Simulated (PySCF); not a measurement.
## AlMe2(dmp): 4 charge schemes on one density

Compound: AlMe2(dmp), C7H18AlN.
Geometry (PBE0-D3(BJ)/def2-SVP, Å), atoms numbered from 1 in this order:
```xyz
27
C7H18AlN angstrom
Al     0.7725    0.7542    0.4989
C      0.4906    0.6945    2.4628
H     -0.5725    0.7255    2.7605
H      0.9619    1.5775    2.9309
H      0.9454   -0.1870    2.9474
C      2.6108    0.3424   -0.1190
H      2.7513    0.3987   -1.2117
H      2.9473   -0.6592    0.2053
H      3.3275    1.0556    0.3256
C     -0.4151    2.0286   -0.5001
C     -1.4653    1.1843   -1.2365
C     -1.7036   -0.1325   -0.5063
N     -0.4251   -0.8278   -0.2358
C     -0.6051   -1.9092    0.7323
C      0.1593   -1.3579   -1.4701
H     -0.9150    2.6829    0.2366
H      0.0998    2.7046   -1.2016
H     -1.1383    0.9717   -2.2686
H     -2.4420    1.6887   -1.3441
H     -2.1629    0.0736    0.4744
H     -2.3870   -0.8096   -1.0544
H      0.3670   -2.3704    0.9563
H     -1.2846   -2.6867    0.3382
H     -1.0192   -1.5072    1.6657
H      0.3562   -0.5445   -2.1791
H     -0.5216   -2.0893   -1.9427
H      1.1153   -1.8473   -1.2444
```

Density: PBE0/pcSseg-1 (pcSseg-2 on Al) (PySCF); schemes: Mulliken, IAO, Hirshfeld and ESP-fitted. The structure is a single PBE0-D3(BJ)/def2-SVP conformer in the gas phase; no vibrational or solvent corrections.

Task: Atoms with like bonding are taken together and averaged. Which atoms carry the highest charge in the Mulliken, IAO, Hirshfeld and ESP-fitted schemes?

Result: All schemes agree: Mulliken Al1 (+0.872); IAO Al1 (+0.947); Hirshfeld Al1 (+0.421); ESP-fitted Al1 (+0.886).

Task: For which atoms does the sign change between the 4 schemes (beyond +0.03 e in one, beyond −0.03 e in another)?

Result: C11 and N13. Atomic charges aren't observables, and each scheme defines them in its own way.

Task: At which atom do the 4 schemes differ most?

Result: At N13: from -0.771 (Mulliken) to +0.299 e (ESP-fitted), 1.070 e apart.

Task: What partial charge does each atom carry?

Result: In e; atoms taken as equivalent share a row and are averaged (×n: the atom named and its like, n in all):

| atom | environment | Mulliken | IAO | Hirshfeld | ESP-fitted |
| --- | --- | --- | --- | --- | --- |
| Al1 | aluminium bonded to 3 C and N | +0.872 | +0.947 | +0.421 | +0.886 |
| C2/C6 | carbon bonded to Al and 3 H | -0.698 | -0.798 | -0.293 | -0.804 |
| H3 (×6) | hydrogen on C2 | +0.121 | +0.132 | +0.018 | +0.134 |
| C10 | carbon bonded to Al, C and 2 H | -0.562 | -0.631 | -0.234 | -0.652 |
| C11 | carbon bonded to 2 C and 2 H | -0.221 | -0.240 | -0.074 | +0.175 |
| C12 | carbon bonded to C, N and 2 H | -0.056 | -0.151 | -0.014 | -0.337 |
| N13 | nitrogen bonded to Al and 3 C | -0.771 | -0.188 | -0.023 | +0.299 |
| C14/C15 | carbon bonded to N and 3 H | -0.091 | -0.296 | -0.051 | -0.492 |
| H16/H17 | hydrogen on C10 | +0.132 | +0.131 | +0.019 | +0.108 |
| H18/H19 | hydrogen on C11 | +0.120 | +0.127 | +0.035 | +0.005 |
| H20/H21 | hydrogen on C12 | +0.130 | +0.131 | +0.043 | +0.113 |
| H22 (×6) | hydrogen on C14 | +0.138 | +0.147 | +0.052 | +0.161 |

Mean size of the charges over all atoms: ESP-fitted 0.266 e, IAO 0.252 e, Mulliken 0.236 e, Hirshfeld 0.076 e. Each set sums to the total charge, 0, to within 0.001 e. The ESP scheme fits charges at the nuclei, held to the total charge, to the electrostatic potential on points at 1.4 to 2.0 times the van der Waals radii. The Hirshfeld scheme weights the molecular density at each point by an atom's share of the summed free-atom densities.

Some averages cover members that differ in this geometry: C14/C15, ESP-fitted -0.531 to -0.453; H22 (×6), ESP-fitted +0.136 to +0.199; C2/C6, ESP-fitted -0.835 to -0.773; H3 (×6), ESP-fitted +0.113 to +0.164 e.

Task: Sum the charges by element, for elements with more than one atom.

Result: 
```
element  atoms  Mulliken     IAO  Hirshfeld  ESP-fitted
      C      7    -2.419  -3.211     -1.010      -3.407
      H     18    +2.317  +2.452     +0.611      +2.222
```

Task: How closely do the schemes follow one another over all atoms?

Result: Correlation coefficient and root-mean-square difference: IAO with Hirshfeld 0.97, 0.222 e; Mulliken with IAO 0.93, 0.131 e; IAO with ESP-fitted 0.92, 0.145 e; Mulliken with Hirshfeld 0.90, 0.227 e; Hirshfeld with ESP-fitted 0.89, 0.255 e; Mulliken with ESP-fitted 0.73, 0.256 e.

Task: How many electrons does the Mulliken scheme count on C11?

Result: Z − q = 6 − (-0.221) = 6.221.

Time and hardware: the PBE0/pcSseg-1 Al:pcSseg-2 NMR shielding run behind this (27 atoms in its input) needed 88 s of wall time on one thread of Arm Neoverse V1, with a peak memory of 1.3 GiB. The host was shared with other jobs, which can slow a run.
